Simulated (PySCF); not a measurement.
Input for PySCF:
```python
from pyscf import gto, scf, dft

mol = gto.Mole()
mol.atom = '''
    O    -0.000000   -0.000000   -0.116636
    H     0.000000    0.000000    0.933091
'''
mol.basis = 'pc-2'
mol.charge = 1
mol.spin = 2
mol.verbose = 4
mol.build()

mf = dft.UKS(mol)
mf.xc = 'b3lyp'
mf = mf.density_fit(auxbasis='def2-universal-jkfit')
mf.kernel()
```

Problem. What is the computed Mulliken (on the basis functions themselves) charges in atom order (PySCF with DF-B3LYP/pc-2)?

Solution. O1 0.57, H2 0.43

Problem. Give the number of basis functions at the level DF-B3LYP/pc-2.

Solution. 44

Problem. What is the computed total energy (DF-B3LYP/pc-2)?

Solution. -75.2846 Eh

These values belong to the state on which the SCF converged, which isn't shown to be the lowest.
